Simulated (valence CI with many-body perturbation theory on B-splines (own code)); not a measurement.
# E1 line list for Rg104+

Calculated by configuration interaction combined with many-body perturbation theory (CI+MBPT): five valence electrons over a frozen Dirac-Fock core [He], radial functions for each j: 11 s, 11 p, 10 d, 8 f, 5 g, 2 h, with the one-electron correlation potential Σ1, the two-electron term Σ2, the three-electron term Σ3, Breit, model QED; selected CI, second order for the rest, scaled by the run's own slope (own B-spline code, finite nucleus).

The last digits are not significant, and no measured levels were compared; by estimate large intervals hold to a few tenths of a per cent, small ones and those within an open d or f shell to about a per cent. Among the levels kept, up to 5000 cm⁻¹ of a level comes from second order outside the variational space, and about a tenth of that is noise between levels of different J, which matters for small intervals. The start configuration was taken from a lighter ion of the sequence.

Lines 51 to 100 of 600 in falling wavelength, among levels below 36641 eV, chosen from the strongest by gf and those to the six lowest levels. Wavelengths and rates use the calculated energies. Electric multipoles are in the length gauge, E1 and E2 with the static RPA response of the core. Weak lines are less certain than strong ones. Lines between different terms over intervals too small for the method are left out, as are lines whose strength nearly cancels. The highest levels of a list are the least certain.

Levels are named by their leading jj configuration (3d3/2^4 stands for four electrons in 3d with j = 3/2), which in mixed levels can hold well under half, so a name can repeat and another be missing. Letters in brackets count levels of one name in rising energy.

```csv
λ vac (nm),Upper,Lower,A (s⁻¹),S (a.u.)
2.320,(2s 2p1/2^2 2p3/2 3d3/2) J=7/2,(2s^2 2p1/2 2p3/2 3d3/2) J=5/2 [b],2.85e+10,1.40e-03
2.308,(2s 2p1/2^2 2p3/2 3d5/2) J=9/2,(2s^2 2p1/2 2p3/2 3d5/2) J=9/2,2.30e+10,1.40e-03
2.291,(2s 2p1/2^2 2p3/2 3d5/2) J=7/2 [a],(2s^2 2p1/2 2p3/2 3d5/2) J=7/2 [b],2.19e+10,1.04e-03
2.278,(2s 2p1/2^2 2p3/2 3d5/2) J=7/2 [a],(2s^2 2p1/2 2p3/2 3d5/2) J=5/2 [b],3.88e+10,1.81e-03
2.278,(2s 2p1/2 2p3/2^3) J=5/2,(2s^2 2p3/2^3) J=3/2,3.40e+10,1.19e-03
2.274,(2s 2p1/2^2 2p3/2 3d5/2) J=9/2,(2s^2 2p1/2 2p3/2 3d5/2) J=7/2 [a],5.69e+10,3.30e-03
2.268,(2s 2p1/2^2 2p3/2 3s) J=5/2,(2s^2 2p1/2 2p3/2 3s) J=5/2,2.64e+10,9.13e-04
2.253,(2s 2p1/2^2 2p3/2 3p3/2) J=7/2,(2s^2 2p1/2 2p3/2 3p3/2) J=7/2,2.20e+10,9.94e-04
2.246,(2s^2 2p1/2^2 4d5/2) J=5/2,(2s^2 2p1/2 2p3/2 3p1/2) J=3/2 [b],3.19e+10,1.07e-03
2.242,(2s 2p1/2^2 2p3/2 3d3/2) J=5/2 [a],(2s^2 2p1/2 2p3/2 3d3/2) J=3/2 [a],1.96e+10,6.55e-04
2.240,(2s 2p1/2^2 2p3/2 3p3/2) J=5/2 [a],(2s^2 2p1/2 2p3/2 3p3/2) J=3/2 [b],1.96e+10,6.51e-04
2.237,(2s 2p1/2^2 2p3/2 3d3/2) J=7/2,(2s^2 2p1/2 2p3/2 3d3/2) J=7/2,2.55e+10,1.13e-03
2.232,(2s 2p1/2^2 2p3/2 3p3/2) J=7/2,(2s^2 2p1/2 2p3/2 3p3/2) J=5/2 [a],2.24e+10,9.83e-04
2.229,(2s 2p1/2^2 2p3/2 3s) J=5/2,(2s^2 2p1/2 2p3/2 3s) J=3/2 [a],2.33e+10,7.65e-04
2.221,(2s 2p1/2^2 2p3/2 3d3/2) J=5/2 [a],(2s^2 2p1/2 2p3/2 3d3/2) J=5/2 [a],2.77e+10,8.97e-04
2.217,(2s 2p1/2^2 2p3/2 3d5/2) J=5/2 [a],(2s^2 2p1/2 2p3/2 3d5/2) J=3/2 [a],3.15e+10,1.02e-03
2.210,(2s 2p1/2^2 2p3/2 3d5/2) J=5/2 [a],(2s^2 2p1/2 2p3/2 3d5/2) J=5/2 [a],2.94e+10,9.40e-04
2.174,(2s 2p1/2^2 2p3/2 3p1/2) J=5/2,(2s^2 2p1/2 2p3/2 3p1/2) J=5/2,2.93e+10,8.91e-04
2.129,(2s 2p1/2^2 2p3/2 3d5/2) J=3/2 [a],(2s^2 2p1/2 2p3/2 3d5/2) J=5/2 [a],4.03e+10,7.68e-04
2.128,(2s 2p1/2^2 2p3/2 3p1/2) J=3/2 [a],(2s^2 2p1/2 2p3/2 3p1/2) J=3/2 [a],3.61e+10,6.86e-04
2.120,(2s 2p1/2^2 2p3/2 3p1/2) J=3/2 [a],(2s^2 2p1/2 2p3/2 3p1/2) J=1/2,3.71e+10,6.99e-04
2.032,(2s 2p1/2^2 2p3/2^2) J=5/2,(2s^2 2p1/2 2p3/2^2) J=5/2,3.95e+10,9.83e-04
1.994,(2s 2p1/2^2 2p3/2^2) J=5/2,(2s^2 2p1/2 2p3/2^2) J=3/2,4.91e+10,1.15e-03
1.913,(2s 2p1/2^2 2p3/2 3d5/2) J=1/2,(2s 2p1/2^2 2p3/2 3p3/2) J=1/2 [b],8.59e+10,5.93e-04
1.883,(2s^2 2p1/2 2p3/2 3d5/2) J=3/2 [b],(2s^2 2p1/2^2 5p1/2) J=1/2,1.62e+12,2.13e-02
1.849,(2p1/2 2p3/2^4) J=1/2,(2s 2p3/2^4) J=1/2,1.17e+11,7.33e-04
1.847,(2s^2 2p1/2^2 5d3/2) J=3/2,(2s^2 2p1/2^2 5p1/2) J=1/2,7.87e+12,9.79e-02
1.825,(2s^2 2p1/2^2 5p3/2) J=3/2,(2s^2 2p1/2^2 5s) J=1/2,1.03e+13,1.24e-01
1.817,(2s 2p1/2^2 2p3/2 3d5/2) J=3/2 [b],(2s^2 2p1/2 2p3/2 3d5/2) J=1/2,1.18e+11,1.39e-03
1.809,(2s 2p1/2^2 2p3/2 3d5/2) J=7/2 [b],(2s^2 2p1/2 2p3/2 3d5/2) J=5/2 [b],4.95e+10,1.16e-03
1.797,(2p1/2^2 2p3/2^3) J=3/2,(2s 2p1/2 2p3/2^3) J=1/2,4.95e+10,5.67e-04
1.794,(2s 2p1/2^2 2p3/2 3d5/2) J=3/2 [b],(2s^2 2p1/2 2p3/2 3d5/2) J=3/2 [b],5.01e+10,5.71e-04
1.788,(2s 2p1/2 2p3/2^3) J=3/2 [b],(2s^2 2p3/2^3) J=3/2,5.08e+10,5.74e-04
1.787,(2p1/2^2 2p3/2^3) J=3/2,(2s 2p1/2 2p3/2^3) J=3/2 [b],7.25e+10,8.17e-04
1.780,(2s 2p1/2^2 2p3/2^2) J=1/2,(2s^2 2p1/2 2p3/2^2) J=1/2,1.28e+11,7.12e-04
1.757,(2s 2p1/2^2 2p3/2 3d5/2) J=5/2 [b],(2s^2 2p1/2 2p3/2 3d5/2) J=7/2 [b],8.12e+10,1.30e-03
1.753,(2s 2p1/2^2 2p3/2 3p3/2) J=3/2 [b],(2s^2 2p1/2 2p3/2 3p3/2) J=5/2 [b],5.26e+10,5.60e-04
1.750,(2s 2p1/2^2 2p3/2 3d5/2) J=5/2 [b],(2s^2 2p1/2 2p3/2 3d5/2) J=5/2 [b],4.85e+10,7.69e-04
1.737,(2s 2p1/2^2 2p3/2 3d3/2) J=5/2 [b],(2s^2 2p1/2 2p3/2 3d3/2) J=7/2,9.26e+10,1.44e-03
1.715,(2s 2p1/2^2 2p3/2 3d5/2) J=7/2 [b],(2s^2 2p1/2 2p3/2 3d5/2) J=9/2,9.15e+10,1.82e-03
1.707,(2s 2p1/2^2 2p3/2 3d3/2) J=3/2 [b],(2s^2 2p1/2 2p3/2 3d3/2) J=5/2 [a],6.81e+10,6.69e-04
1.704,(2s 2p1/2^2 2p3/2 3d5/2) J=5/2 [b],(2s^2 2p1/2 2p3/2 3d5/2) J=3/2 [a],1.58e+11,2.32e-03
1.698,(2s 2p1/2^2 2p3/2 3p3/2) J=5/2 [b],(2s^2 2p1/2 2p3/2 3p3/2) J=7/2,7.90e+10,1.14e-03
1.697,(2s 2p1/2^2 2p3/2 3d5/2) J=7/2 [b],(2s^2 2p1/2 2p3/2 3d5/2) J=7/2 [a],2.79e+10,5.38e-04
1.681,(2s 2p1/2^2 2p3/2 3p1/2) J=3/2 [b],(2s^2 2p1/2 2p3/2 3p1/2) J=5/2,1.29e+11,1.21e-03
1.661,(2s^2 2p1/2 2p3/2 3d5/2) J=3/2 [b],(2s^2 2p1/2 2p3/2 3p3/2) J=1/2 [b],6.86e+11,6.21e-03
1.653,(2s^2 2p1/2 2p3/2 3d5/2) J=5/2 [a],(2s^2 2p1/2 2p3/2 3p3/2) J=5/2 [b],3.75e+11,5.02e-03
1.649,(2s^2 2p1/2 2p3/2 3d5/2) J=3/2 [a],(2s^2 2p1/2 2p3/2 3p3/2) J=5/2 [b],8.26e+10,7.32e-04
1.646,(2s^2 2p1/2 2p3/2 3d5/2) J=5/2 [a],(2s^2 2p1/2 2p3/2 3p3/2) J=3/2 [b],1.04e+11,1.37e-03
1.644,(2s 2p1/2^2 2p3/2 3s) J=3/2 [b],(2s^2 2p1/2 2p3/2 3s) J=5/2,8.45e+10,7.41e-04
```

Run time: the calculation behind this needed 84 s of wall time on one thread of Arm Neoverse V1. The host was shared with other jobs.
